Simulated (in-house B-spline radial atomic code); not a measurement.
Ionisation energies along the 72-electron series, configuration [Xe] 4f14 5d4, as differences of self-consistent energies. Dirac energy differences include first-order Breit, QED and recoil terms. NIST's values go from ground level to ground level; the uncertainty of those that are theory runs from under 0.1 % in few-electron ions to several per cent in heavy many-electron ones. Computed with a B-spline radial code for spherical atoms: Dirac-Hartree-Fock, average of the configuration, finite nuclei.

```csv
ion,configuration after,ionisation energy (eV),IE/(q+1)² (eV),Breit and QED recoil part (eV),tabulated value (eV),tabulated kind,computed minus tabulated (eV)
Ra16+,[Xe] 4f14 5d3,351.8,1.2173,-0.11232,356,tabulated theory,-4.2
Ac17+,[Xe] 4f14 5d3,384.8,1.1876,-0.13071,390,tabulated theory,-5.2
Th18+,[Xe] 4f14 5d3,418.9,1.1605,-0.1505,424,tabulated theory,-5.1
Pa19+,[Xe] 4f14 5d3,454.3,1.1358,-0.1717,460,tabulated theory,-5.7
U20+,[Xe] 4f14 5d3,490.8,1.113,-0.19437,497,tabulated theory,-6.2
Np21+,[Xe] 4f14 5d3,528.6,1.0921,-0.21851,535,tabulated theory,-6.4
Pu22+,[Xe] 4f14 5d3,567.5,1.0727,-0.24421,575,tabulated theory,-7.5
Am23+,[Xe] 4f14 5d3,607.5,1.0548,-0.27145,616,tabulated theory,-8.5
Cm24+,[Xe] 4f14 5d3,648.8,1.0381,-0.30026,657,tabulated theory,-8.2
Bk25+,[Xe] 4f14 5d3,691.2,1.0225,-0.33072,700,tabulated theory,-8.8
Cf26+,[Xe] 4f14 5d3,734.8,1.0079,-0.36286,744,tabulated theory,-9.2
Es27+,[Xe] 4f14 5d3,779.5,0.99427,-0.39669,790,tabulated theory,-10.5
Fm28+,[Xe] 4f14 5d3,825.4,0.98146,-0.43227,837,tabulated theory,-11.6
Md29+,[Xe] 4f14 5d3,872.5,0.96941,-0.46962,885,tabulated theory,-12.5
No30+,[Xe] 4f14 5d3,920.7,0.95805,-0.50879,934,tabulated theory,-13.3
Lr31+,[Xe] 4f14 5d3,970.1,0.94733,-0.54981,985,tabulated theory,-14.9
Rf32+,[Xe] 4f14 5d3,1020.6,0.93719,-0.59272,1036,tabulated theory,-15.4
Db33+,[Xe] 4f14 5d3,1072.3,0.92759,-0.63756,1089,tabulated theory,-16.7
Sg34+,[Xe] 4f14 5d3,1125.1,0.91849,-0.68437,1143,tabulated theory,-17.9
Bh35+,[Xe] 4f14 5d3,1179.2,0.90984,-0.73318,1197,tabulated theory,-17.8
Hs36+,[Xe] 4f14 5d3,1234.3,0.90162,-0.78405,1253,tabulated theory,-18.7
Mt37+,[Xe] 4f14 5d3,1290.6,0.89379,-0.83703,1311,tabulated theory,-20.4
```

Where a p, d or f electron is removed, the computed value is a mean over both j, so part of the spin-orbit splitting enters the gap to the tabulated one, beside averaging over terms, missing correlation and the tabulated value's own uncertainty.

Cost: 44 timed runs behind this took 0.93 to 2 s of wall time each (median 1.2 s), on one thread (processor not recorded).
